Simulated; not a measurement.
Start from `CC(=O)Oc1ccccc1` and change one atom or group to get `BN([SiH2]Cl)c1ccccc1`.

PBE0-D4/def2-TZVP geometries, multiplicity 1. Each molecule was computed in one conformer, which needn't be the lowest.

| property | `CC(=O)Oc1ccccc1` |
| --- | --- |
| HOMO–LUMO gap (PBE/def2-TZVPP) / eV | 4.75 |
| HOMO energy (B3LYP/def2-TZVPP) / eV | -6.91 |
| LUMO energy (PBE0/def2-TZVPP) / eV | -0.38 |
| HOMO energy (PBE0/def2-TZVPP) / eV | -7.13 |
| LUMO energy (PBE/def2-TZVPP) / eV | -1.36 |
| LUMO energy (B3LYP/def2-TZVPP) / eV | -0.60 |

Question: Give the same properties after the change, and the shifts. (An estimate is asked.)

Answer: the program gave:
```json
{"property": "HOMO–LUMO gap (PBE/def2-TZVPP) / eV", "`BN([SiH2]Cl)c1ccccc1`": "4.57", "shift": "-0.18"}
{"property": "HOMO energy (B3LYP/def2-TZVPP) / eV", "`BN([SiH2]Cl)c1ccccc1`": "-7.02", "shift": "-0.11"}
{"property": "LUMO energy (PBE0/def2-TZVPP) / eV", "`BN([SiH2]Cl)c1ccccc1`": "-0.79", "shift": "-0.41"}
{"property": "HOMO energy (PBE0/def2-TZVPP) / eV", "`BN([SiH2]Cl)c1ccccc1`": "-7.24", "shift": "-0.11"}
{"property": "LUMO energy (PBE/def2-TZVPP) / eV", "`BN([SiH2]Cl)c1ccccc1`": "-1.71", "shift": "-0.35"}
{"property": "LUMO energy (B3LYP/def2-TZVPP) / eV", "`BN([SiH2]Cl)c1ccccc1`": "-0.98", "shift": "-0.38"}
```

With PBE0 the HOMO falls by 0.11 eV and the LUMO falls by 0.41 eV, so the gap narrows by about 0.30 eV. PBE moves the HOMO by -0.18 eV and ωB97M-V by -0.10 eV.

Positive LUMOs are unbound, so they and the gaps depend on the basis.

B3LYP here is the variant with VWN-RPA as its local correlation; programs differ in this.

Wall times of runs on species here (18 to 19 atoms): PBE0-D4/def2-TZVPP single point (2 runs), 2.1 to 4.6 s each; B97M-V/def2-TZVPP single point (2 runs), 3.3 to 5 s each; wB97M-V/def2-TZVPP single point (2 runs), 4.5 to 7.5 s each; PBE0-D4/def2-TZVP relaxation (2 runs), 29 to 59 s each. They ran on one NVIDIA H100 GPU, with 2 to 4 threads of AMD EPYC 7R13. The hosts and some GPUs were shared with other jobs. The program was a development build.
